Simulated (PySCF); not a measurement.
## From a computed spectrum to the compound

A species of 7 atoms with charge 1 has these harmonic modes (PBE0, small Gaussian bases with core potentials, PySCF 2.14.0):

```tsv
cm⁻¹	km/mol	symmetry
14	0.0	a2
28	0.0	a1
70	9.8	b1
110	0.2	b2
149	4.4	a1
283	2.9	a1
391	42.4	b2
462	3.4	b1
464	0.0	a2
533	5.6	a1
570	15.4	b2
987	0.0	a1
994	0.0	b2
1921	273.0	a1
1928	2072.2	b2
```

Question: Which species is it, and in which structure?

Answer: [Tl(NCS)2]+ (singlet):
```xyz
7

Tl    0.0000    0.0000    0.2790
N     2.0189    0.0000    0.6338
C     2.9223    0.0000   -0.2025
S     4.1892    0.0000   -1.0960
N    -2.0189    0.0000    0.6338
C    -2.9223    0.0000   -0.2025
S    -4.1892    0.0000   -1.0960
```
Ideal gas at 298.15 K and 1 bar: S = 423.7 J/(mol K), Cp = 111.6 J/(mol K), H − H(0 K) = 24.8 kJ/mol (rigid rotor, harmonic modes, spin degeneracy alone; the modes under 60 cm⁻¹ make these uncertain). 
 This is one of several that fit.

Time and hardware: the PySCF run behind this (7 atoms in its input) needed 80 s of wall time on 2 threads of Arm Neoverse V2. The host was shared with other jobs.
